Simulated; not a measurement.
Ni(1,3-C5H3Me2)2 (C14H18Ni), relaxed as a triplet with UKS PBE-D4/def2-SVP, starting from the GFN2-xTB geometry. Force threshold 0.03 eV/Å.

Start:

```xyz
33

C     1.393   -2.843    0.356
C     1.541   -1.355    0.310
C     1.467   -0.472    1.425
C     1.888    0.822    1.012
C     2.164    1.986    1.910
C     2.212    0.741   -0.376
C     2.000   -0.594   -0.805
C    -2.668   -0.459    1.683
C    -2.022    0.109    0.459
C    -1.863   -0.557   -0.789
C    -1.421    0.386   -1.758
C    -1.335    0.158   -3.234
C    -1.293    1.645   -1.098
C    -1.662    1.475    0.261
Ni    0.095    0.248   -0.152
H     1.073   -3.234   -0.608
H     2.356   -3.297    0.602
H     0.674   -3.142    1.116
H     1.269   -0.769    2.443
H     3.200    1.944    2.253
H     2.021    2.928    1.383
H     1.515    1.967    2.783
H     2.677    1.524   -0.953
H     2.276   -1.000   -1.766
H    -2.307    0.038    2.582
H    -3.749   -0.312    1.626
H    -2.476   -1.527    1.767
H    -2.168   -1.571   -0.998
H    -2.297    0.391   -3.695
H    -0.580    0.799   -3.684
H    -1.095   -0.881   -3.454
H    -1.094    2.587   -1.585
H    -1.792    2.266    0.983
```

Estimate the energy that the relaxation releases and the steps that it takes.

8.8 kcal/mol, in 14 steps; 65 s on 2 threads of AMD EPYC 7R13 on a shared host and a share (18 GiB) of an NVIDIA H100 80GB HBM3. The force fell under the threshold at step 5, but the optimiser went on and released 0.022 eV more. No frequencies were taken in this run, so the end may be a saddle point.

Does the start keep its bonding and symmetry?

By distances, no bond broke or formed. The bond that changes most is C3–Ni15, from 2.21 to 2.18 Å (atoms count from 1). Point group C2 at the start, C2 at the end, both within 0.05 Å.

Predict the relaxed structure.


```xyz
33

C     1.048   -2.807    0.853
C     1.434   -1.393    0.536
C     1.496   -0.295    1.462
C     1.952    0.881    0.772
C     2.186    2.233    1.374
C     2.169    0.504   -0.598
C     1.851   -0.886   -0.743
C    -2.525   -1.023    1.512
C    -2.025   -0.139    0.410
C    -1.809   -0.518   -0.960
C    -1.370    0.631   -1.705
C    -1.063    0.678   -3.172
C    -1.308    1.730   -0.782
C    -1.708    1.260    0.512
Ni    0.071    0.186   -0.114
H     0.579   -3.305   -0.020
H     1.934   -3.414    1.142
H     0.330   -2.854    1.697
H     1.230   -0.345    2.527
H     3.218    2.327    1.778
H     2.052    3.039    0.625
H     1.487    2.431    2.212
H     2.508    1.177   -1.397
H     1.906   -1.469   -1.672
H    -2.127   -0.708    2.499
H    -3.635   -0.997    1.581
H    -2.232   -2.081    1.351
H    -1.951   -1.527   -1.371
H    -1.973    0.899   -3.772
H    -0.316    1.463   -3.404
H    -0.660   -0.290   -3.533
H    -0.994    2.753   -1.030
H    -1.757    1.859    1.431
```
Bond lengths: 14 × C–C 1.43 to 1.50 Å; 10 × C–Ni 2.17 to 2.19 Å; 18 × C–H 1.10 to 1.11 Å.
